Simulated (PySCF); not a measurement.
A PySCF script (with the pyscf-properties extension) for the NMR shieldings of `C=C(CO)[Se]C`, C4H8OSe, on a GFN2-xTB geometry:

```python
import basis_set_exchange as bse
import numpy as np
from pyscf import gto, dft
from pyscf.prop import nmr

atoms = """
C    -0.331707   -1.381271   -0.058908
C    -0.519593   -0.169581    0.437662
C    -1.875493    0.399657    0.773783
O    -2.199234    1.540317    0.021160
Se    0.909836    1.064648    0.813489
C     2.448060    0.082166    0.142729
H    -1.168835   -2.030316   -0.253459
H     0.640730   -1.779661   -0.289539
H    -2.648664   -0.337602    0.545365
H    -1.912148    0.625332    1.852842
H    -1.537639    2.223935    0.190338
H     2.312992   -0.118843   -0.917344
H     2.566308   -0.839830    0.706595
H     3.314710    0.720577    0.293145
"""
names = dict.fromkeys(["C", "O", "Se", "H"], "pcSseg-1")
basis = {el: gto.basis.parse(bse.get_basis(n, elements=[el], fmt="nwchem")) for el, n in names.items()}
mol = gto.M(atom=atoms, basis=basis, charge=0, verbose=0)
mf = dft.RKS(mol, xc="PBE0")
mf.grids.level = 2
mf.grids.alignment = dft.numint.BLKSIZE   # the property module wants whole blocks of grid points
mf.conv_tol = 1e-9
mf.kernel()

calc = nmr.RKS(mf)   # GIAO
C = mf.mo_coeff
Co = C[:, mf.mo_occ > 0]
resp = mf.gen_response(singlet=True, hermi=2)
def vind(x):   # induced exchange potential for any number of trial vectors
    d = np.einsum("pi,xij,qj->xpq", C, 2 * x.reshape(-1, C.shape[1], Co.shape[1]), Co, optimize=True)
    return np.einsum("xpq,pi,qj->xij", resp(d - d.transpose(0, 2, 1)), C, Co, optimize=True).ravel()
mo1, _ = nmr.rhf.solve_mo1(calc, with_cphf=vind)
sigma = calc.kernel(mo1)
for i, s in enumerate(sigma):   # ppm
    print("%2d %-2s %9.2f" % (i, mol.atom_pure_symbol(i), np.trace(s) / 3))
```

**Question.** Give the expected output.

**Answer.** 
```
 0 C      73.81
 1 C      22.05
 2 C     114.80
 3 O     287.22
 4 Se   1587.99
 5 C     173.04
 6 H      25.98
 7 H      26.93
 8 H      27.35
 9 H      27.14
10 H      30.94
11 H      29.54
12 H      29.44
13 H      29.68
```

These numbers come from an equivalent density-fitted implementation of the same equations, which agrees with the script to about 0.01 ppm for H and up to a few tenths of a ppm for heavy atoms, so last digits may differ.

Relativistic effects, spin–orbit coupling among them, are left out; they matter for Se and for the light atoms bonded to it.

Size and cost of the density-fitted run: 166 basis functions, 33 s wall time on 1 thread of an Arm Neoverse N1, shared host; peak memory 0.85 GiB.
